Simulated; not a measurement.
`CO[BH][ZnH]` + H₂ → `[ZnH2]` + `BOC` at 400 K and 1 bar (hydrogenolysis of a Zn–B bond).

Calculated with an electronic-structure code (gas phase, PBE0-D4/def2-TZVP geometries, no zero-point term in ΔE). CCSD(T)/CBS is the MP2 limit (def2-TZVPP, def2-QZVPP) plus CCSD(T) − MP2 in def2-TZVPP, frozen cores. This one scheme is used for every species. Scalar relativity is left out up to krypton. Each species was taken in one conformer, which may not be the lowest.

```
      species  CCSD(T)/CBS energy (Eh)  H − E (kJ/mol)  S (J/(mol·K))
`CO[BH][ZnH]`              -1919.39909           189.3          353.5
           H₂                 -1.17544            38.0          139.0
     `[ZnH2]`              -1779.54550            43.9          212.3
        `BOC`               -141.04597           188.1          287.6
```

H − E and S are ideal-gas, rigid-rotor, harmonic terms from PBE0-D4/def2-TZVP, for one conformer and one mirror image of each species. For small species the MP2-based limit differs from directly extrapolated CCSD(T) by up to some mEh (0.8 for H₂); such offsets cancel only in part. 1 Eh = 2625.50 kJ/mol, R = 8.31446 J/(mol·K).

**Question.** By hand: ΔE, ΔH, ΔS and ΔG.

**Answer.** ΔE = (-1779.54550) + (-141.04597) − (-1919.39909) − (-1.17544) = -0.01694 Eh = -44.5 kJ/mol. Δ(H − E) = 43.9 + 188.1 − 189.3 − 38.0 = 4.7, so ΔH = -39.8 kJ/mol. ΔS = 212.3 + 287.6 − 353.5 − 139.0 = 7.4 J/(mol·K). ΔG = -39.8 − 400 × (7.4)/1000 = -42.8 kJ/mol.

**Question.** By hand: the equilibrium constant, and the temperature at which ΔG would vanish if ΔH and ΔS stayed fixed.

**Answer.** log₁₀ K = −ΔG/(RT ln 10) = 5.6. ΔH and −TΔS have one sign here, so there is no such temperature.

The number of gas molecules stays the same, so ΔS is small and ΔH decides. A doubt of 5 kJ/mol in ΔE shifts log₁₀ K by 0.7 here. Other conformers and mirror images would add mixing entropy, several J/(mol·K) or more a flexible species. These are equilibria of isolated gas molecules and say nothing of rates. Largest T1 diagnostic: 0.016 (customary marks: 0.02 for closed shells, 0.045 for open ones).

ΔS is within the doubt of such terms, so its sign, and with it that verdict, could turn.

Wall-clock times of runs on species here (2 to 9 atoms): CCSD(T)/def2-QZVPP single point, 0.15 s on 2 threads; PBE0-D4/def2-TZVPP single point (4 runs), 0.05 to 2.1 s each on 2 to 4 threads; PBE0-D4/def2-TZVP relaxation (4 runs), 0.15 to 32 s each on 2 to 4 threads; MP2/def2-QZVPP single point, 5 s on 4 threads; CCSD(T)/def2-TZVPP single point (2 runs), 0.1 to 11 s each on 2 to 4 threads; PBE0-D4/def2-TZVP vibrational analysis (4 runs), 0.15 to 85 s each on 2 to 4 threads. They ran on Arm Neoverse V1 or Arm Neoverse V2 (where recorded). Some hosts were shared with other jobs. The program was a development build.
